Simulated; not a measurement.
Results of a calculation; reference values are marked as such.
All-electron atom: Fm3+ in [Rn] 5f10.5 6d0.5 (fractional occupations, a model configuration). Level of theory: Dirac Kohn-Sham, BLYP, spin-unpolarised, spherical densities, point nucleus; open shells are shared between the two j in proportion to 2j + 1 (a radial shooting solver on a logarithmic mesh with Libxc functionals).

Normalised radial functions P(r) = r R(r) (large component), r in bohr:

r,5f5/2
0.002308,0.0000
0.002687,0.0000
0.003153,0.0000
0.00367,0.0000
0.004273,0.0000
0.004974,0.0000
0.005791,0.0000
0.006741,0.0001
0.007848,0.0001
0.009136,0.0002
0.01072,0.0004
0.01248,0.0006
0.01453,0.0010
0.01692,0.0017
0.01969,0.0029
0.02293,0.0048
0.02669,0.0078
0.03107,0.0126
0.03646,0.0206
0.04245,0.0324
0.04941,0.0500
0.05753,0.0756
0.06697,0.1115
0.07796,0.1599
0.09076,0.2221
0.1057,0.2970
0.124,0.3850
0.1444,0.4675
0.168,0.5342
0.1956,0.5663
0.2278,0.5437
0.2651,0.4499
0.3087,0.2786
0.3593,0.0377
0.4217,-0.2639
0.4909,-0.5561
0.5715,-0.8093
0.6653,-0.9853
0.7745,-1.0636
0.9017,-1.0460
1.05,-0.9523
1.222,-0.8107
1.434,-0.6403
1.669,-0.4817
1.944,-0.3411
2.263,-0.2263
2.634,-0.1396
3.066,-0.0791
3.57,-0.0404
4.156,-0.0182
4.877,-0.0067
5.677,-0.0021
6.609,-0.0006
7.694,-0.0001

5f5/2: eigenvalue -37.883 eV, 1 radial node at r = 0.367 bohr, <r> = 1.03 bohr, 90 % of the charge inside 1.63 bohr.

Time and hardware: the run behind this took 0.31 s of wall time on one thread (processor not recorded).
